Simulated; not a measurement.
Values are calculated unless marked as measured or tabulated.
Task: Numerical settings for neutral nobelium, [Rn] 5f14 7s2. Code: a radial shooting solver on a logarithmic mesh with Libxc functionals. Model: scalar-relativistic Kohn-Sham, PBE, spin-unpolarised, spherical densities, point nucleus. The defaults (mesh step 0.008 in ln r, mesh end at 40 bohr or more with all orbitals vanishing there, Anderson mixing 0.5 over 9 steps, residual threshold near 1e-9 with the energy settled to 1e-9 hartree or 1e-11 of itself, here a cap of 65 iterations) give E = -36592.493 hartree and 7s at -4.128 eV in 16 iterations. Run on one thread of a shared host, so times are rough (Intel(R) Xeon(R) Platinum 8488C): 0.23 s of CPU time, 0.23 s wall, 16 iterations on 2728 mesh points. One setting is changed at a time: mesh step in ln r 0.12; mesh step in ln r 0.02; mesh step in ln r 0.012; mesh end (bohr) 8; mesh end (bohr) 5; residual threshold 1e-05; residual threshold 0.1; mixing 0.01; linear mixing, mixing 0.5; linear mixing, mixing 1; mixing history 3; iteration cap 3. Which runs fail to converge, and which converge to a wrong energy?

Result: Not converged within the cap: mesh step in ln r 0.12; mixing 0.01; linear mixing, mixing 1; iteration cap 3. Settled on a wrong energy, with an occupied level pushed above zero by the early mesh end: mesh end (bohr) 5 (+0.218 hartree). Apart from these: settings that end as converged yet miss the energy by more than 1 mhartree: mesh end (bohr) 8 (+0.0107 hartree).
